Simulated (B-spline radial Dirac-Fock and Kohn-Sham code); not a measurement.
## Form factor and incoherent scattering function of Po²¹⁺

System: Po²¹⁺ in the configuration 1s2 2s2 2p6 3s2 3p6 3d10 4s2 4p6 4d10 4f14 5s2 5p1.

Model: Dirac-Fock orbitals of the configuration average with a finite nucleus. Program: an atomic code on a B-spline grid. f₀ is the Fourier transform of the spherical electron density, S the Waller-Hartree incoherent function, and s = sin θ/λ.

| s (Å⁻¹) | f₀ | S |
| --- | --- | --- |
| 0 | 63.000 | 0.000 |
| 0.05 | 62.842 | 0.143 |
| 0.1 | 62.373 | 0.562 |
| 0.15 | 61.605 | 1.232 |
| 0.2 | 60.560 | 2.114 |
| 0.25 | 59.265 | 3.163 |
| 0.3 | 57.752 | 4.330 |
| 0.35 | 56.057 | 5.571 |
| 0.4 | 54.217 | 6.848 |
| 0.45 | 52.270 | 8.133 |
| 0.5 | 50.250 | 9.407 |
| 0.6 | 46.122 | 11.884 |
| 0.7 | 42.051 | 14.253 |
| 0.8 | 38.193 | 16.521 |
| 0.9 | 34.641 | 18.694 |
| 1 | 31.441 | 20.766 |
| 1.1 | 28.609 | 22.730 |
| 1.2 | 26.134 | 24.583 |
| 1.4 | 22.167 | 27.987 |
| 1.6 | 19.295 | 31.075 |
| 1.8 | 17.236 | 33.923 |
| 2 | 15.722 | 36.541 |
| 2.5 | 13.044 | 41.951 |
| 3 | 10.816 | 45.811 |
| 3.5 | 8.833 | 48.603 |
| 4 | 7.270 | 50.753 |
| 5 | 5.441 | 53.912 |
| 6 | 4.574 | 56.093 |

f₀ starts at the number of electrons, 63, and has fallen to half at s ≈ 1.00 Å⁻¹. The sum of ⟨r²⟩ over the electrons is 8.590 bohr².

Values without a named source are computed, but for edge energies of neutral atoms, which are taken from tables.
